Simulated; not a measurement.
Reactions of C2H9BOSi (`B[SiH](C)CO`).

Computed with an electronic-structure code on PBE0-D4/def2-TZVP structures; ΔE is electronic, products minus reactants. CCSD(T)/CBS adds triple-zeta CCSD(T) − MP2 to the extrapolated MP2 energy (def2 sets, frozen cores). This one scheme is used for every species. DFT in def2-TZVPP. One conformer a species, not always the lowest.

```csv
reaction,r2SCAN-D4 (kJ/mol),PBE0-D4 (kJ/mol),ωB97M-V (kJ/mol),CCSD(T)/CBS(def2) (kJ/mol)
`B[SiH](C)CO` + acetylene → `B[SiH](C)C#C` + CH₃OH,-59,-57,-55,-58
`B[SiH](C)CO` + `BF` → `B[SiH](C)BF` + CH₃OH,-3,-4,7,4
`B[SiH](C)CO` + HCl → `B[SiH](C)Cl` + CH₃OH,-121,-118,-119,-120
`B[SiH](C)CO` + `C=N` → `B[SiH](C)N=C` + CH₃OH,-56,-53,-54,-56
`B[SiH](C)CO` + `CC[SiH3]` → `CC([SiH3])CO` + `B[SiH2]C`,15,14,13,11
`B[SiH](C)CO` → `B[SiH2]COC`,77,77,77,78
`B[SiH](C)CO` + H₂S → `C[SiH](S)CO` + BH₃,-90,-88,-94,-91
```

Largest T1 diagnostic: 0.014, for `B[SiH](C)BF`.

Wall times of runs on species here: CCSD(T)/def2-TZVPP single point (17 runs), 0.25 s to 15 min each. They ran on 2 to 4 threads of various AMD EPYC and Arm Neoverse processors (where recorded). Some shared hosts; development build.
